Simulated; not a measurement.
Compare A (`F[SiH2]OC[SiH3]`) with its isomer B (`O[SiH](F)C[SiH3]`).

Gas-phase electronic energies from the program, PBE0-D4/def2-TZVP geometries. CBS: MP2 limit from def2 TZ/QZ plus the TZ coupled-cluster correction, frozen cores. Functionals use def2-TZVPP. B3LYP here is the variant with VWN-RPA as its local correlation; programs differ in this. One conformer a species, not always the lowest.

(1) Which is lower in electronic energy at CCSD(T)/CBS, and by how much? (Best estimate.)

(2) Give E(B) − E(A) in kJ/mol with PBE0-D4, MP2/def2-TZVPP, B2PLYP, CCSD/def2-TZVPP, B3LYP-D4, r2SCAN-D4, B3LYP. (Estimate.)

Largest T1 diagnostic: 0.012.

Answers

(1) The program gave: B, by 129.8 kJ/mol.

(2) The calculation gave: PBE0-D4 -129.4, MP2/def2-TZVPP -134.2, B2PLYP -122.0, CCSD/def2-TZVPP -125.5, B3LYP-D4 -118.9, r2SCAN-D4 -130.9, B3LYP -116.1. None reverses the order clearly.

From PBE to PBE0 (25 % exact exchange), in def2-TZVPP and without D4, E(B) − E(A) moves by −4.6 kJ/mol. In def2-TZVPP, CCSD(T) changes the Hartree–Fock value by −14.2 kJ/mol (the triples alone add −1.1 kJ/mol) and MP2 changes it by −21.8 kJ/mol.

Wall times of runs on species here (12 atoms): PBE0-D4/def2-TZVPP single point (2 runs), 3.8 to 5.5 s each; CCSD(T)/def2-TZVPP single point (2 runs), 4.2 to 4.8 min each. They ran on 4 threads of Arm Neoverse V1. The hosts were shared with other jobs. The program was a development build.
